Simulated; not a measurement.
The numbers below are computed, except where a source is named.
Question: The mean radii <r> (bohr) of the occupied orbitals of an atom or ion are listed with their occupations. Code: a radial shooting solver on a logarithmic mesh with Libxc functionals. Model: scalar-relativistic Kohn-Sham, BLYP, spin-unpolarised, spherical densities, finite nucleus; Fermi nuclear charge, rms radius of each element as measured or else 0.836 A^(1/3) + 0.57 fm.

| orbital | occ. | <r> |
|---|---|---|
| 1s | 2 | 0.01388 |
| 2s | 2 | 0.05827 |
| 2p | 6 | 0.05412 |
| 3s | 2 | 0.1503 |
| 3p | 6 | 0.1543 |
| 3d | 10 | 0.1402 |
| 4s | 2 | 0.3260 |
| 4p | 6 | 0.3506 |
| 4d | 10 | 0.3643 |
| 4f | 14 | 0.3622 |
| 5s | 2 | 0.6821 |
| 5p | 6 | 0.7679 |
| 5d | 10 | 0.9068 |
| 6s | 2 | 1.509 |
| 6p | 6 | 1.865 |
| 7s | 2 | 4.146 |
| 6d | 1 | 3.358 |
| 5f | 2 | 1.620 |

Name the element and its charge.

Answer: Z = 91, protactinium, charge 0: Pa in [Rn] 5f2 6d1 7s2. The 1s radius gives Z: for a bare nucleus <r> = (2 gamma + 1)/(2Z) with gamma = sqrt(1 - (Z/c)^2), 0.01371 bohr for Z = 91, and screening makes it slightly larger (0.01388 here). The occupations add up to 91, and the charge is Z minus that.

The calculation behind this needed 4.1 s of wall time on one thread (processor not recorded).
